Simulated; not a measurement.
Reactions of CH7NSSi2, SMILES `[SiH3][SiH]1NCS1`.

Isolated molecules relaxed with PBE0-D4/def2-TZVP; ΔE leaves out vibrations. CCSD(T)/CBS adds triple-zeta CCSD(T) − MP2 to the extrapolated MP2 energy (def2 sets, frozen cores). This one scheme is used for every species, atoms too. DFT in def2-TZVPP. No spin–orbit coupling; open shells (•) take unrestricted orbitals. Spin–orbit coupling would lower the free atoms: a little for C, S, Si. Bonds to Se are less sure, by a few kJ/mol each and by 10 to 20 or more in all where they break to atoms, as the def2 sets lack core-valence functions. Scalar relativity is left out up to krypton. One conformer a species, not always the lowest.

| reaction | CCSD(T)/CBS(def2) (eV) |
| --- | --- |
| `[SiH3][SiH]1NCS1` → C• + 7 H• + N• + S• + 2 Si• | 41.41 |
| `[SiH3][SiH]1NCS1` + `CB(F)F` → `FB(F)C[SiH3]` + `C1N[SiH2]S1` | -0.06 |
| `[SiH3][SiH]1NCS1` + `F[SiH2]F` → `F[SiH](F)[SiH3]` + `C1N[SiH2]S1` | 0.11 |
| `[SiH3][SiH]1NCS1` + `NCBCl` → `[SiH3]NCBCl` + `C1N[SiH2]S1` | -0.39 |
| `[SiH3][SiH]1NCS1` → `C1N[SiH2]S1` + `[SiH2]` | ? |
| `[SiH3][SiH]1NCS1` + `OBB(O)F` → `OBB(F)[SiH3]` + `O[SiH]1NCS1` | 0.54 |
| `[SiH3][SiH]1NCS1` + CH₄ → `C[SiH]1NCS1` + SiH₄ | -0.08 |
| `[SiH3][SiH]1NCS1` + H₂O → `O[SiH]1NCS1` + SiH₄ | ? |
| `[SiH3][SiH]1NCS1` + `N=C(N)[SeH]` → `N=C(N)[Se][SiH3]` + `C1N[SiH2]S1` | ? |
| `[SiH3][SiH]1NCS1` → `N[SiH]1[SiH2]CS1` | -0.99 |

(1) Fill in the missing values. (Estimate.)

Largest T1 diagnostic: 0.015, for `OBB(F)[SiH3]`.

Results:

(1) The program gave: `[SiH3][SiH]1NCS1` → `C1N[SiH2]S1` + `[SiH2]`: +2.43 eV; `[SiH3][SiH]1NCS1` + H₂O → `O[SiH]1NCS1` + SiH₄: -1.34 eV; `[SiH3][SiH]1NCS1` + `N=C(N)[SeH]` → `N=C(N)[Se][SiH3]` + `C1N[SiH2]S1`: -0.68 eV.

Wall-clock times of runs on species here (3 to 12 atoms): PBE0-D4/def2-TZVPP single point (19 runs), 0.2 to 14 s each; PBE0-D4/def2-TZVP relaxation (19 runs), 0.8 s to 3.5 min each; PBE0-D4/def2-TZVP vibrational analysis (11 runs), 0.8 s to 2.5 min each; CCSD(T)/def2-TZVPP single point (19 runs), 0.3 s to 7 min each. They ran on 2 to 4 threads of various Arm Neoverse and Intel Xeon processors (where recorded). Some hosts were shared, so the times are rough. The program was a development build.
